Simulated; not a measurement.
Consider the formal exchange of groups at the Al–N bond: `[AlH2][NH][SiH2]CCl` + `BNC` → `CN[BH][AlH2]` + `N[SiH2]CCl`.

Gas-phase electronic energies from the program, PBE0-D4/def2-TZVP geometries. CCSD(T)/CBS adds triple-zeta CCSD(T) − MP2 to the extrapolated MP2 energy (def2 sets, frozen cores). DFT in def2-TZVPP. HSE06 is defined as in plane-wave codes. Each species was taken in one conformer, which may not be the lowest. Close contacts that the SMILES don't draw, and that count in the energies: Cl···Al 2.61 Å in `[AlH2][NH][SiH2]CCl`.

Is it downhill or uphill in electronic energy at CCSD(T)/CBS, and by how much? (An estimate is asked.)

The calculation gave: Uphill: ΔE = +154.3 kJ/mol.

What do these levels give: revPBE-D4, BHLYP-D4, PBE0, HSE06, CCSD/def2-SVP, HF/def2-TZVPP? (Best estimate.)

The calculation gave: revPBE-D4 144.4, BHLYP-D4 160.0, PBE0 142.3, HSE06 142.3, CCSD/def2-SVP 157.2, HF/def2-TZVPP 147.7 kJ/mol.

Largest T1 diagnostic among the species: 0.014.

At CCSD(T), def2-SVP lies +4.3 kJ/mol from the extrapolated value and def2-TZVPP −0.5 kJ/mol. In def2-TZVPP, CCSD(T) changes the Hartree–Fock value by +6.1 kJ/mol (the triples alone add +2.2 kJ/mol) and MP2 changes it by +15.2 kJ/mol.

Wall-clock times of runs on species here (9 to 12 atoms): revPBE-D4/def2-TZVPP single point (4 runs), 0.75 to 2.8 s each; PBE0-D4/def2-TZVP vibrational analysis (4 runs), 28 s to 3.1 min each. They ran on 2 to 4 threads of various Arm Neoverse and Intel Xeon processors. The hosts were shared, and the program was a development build.
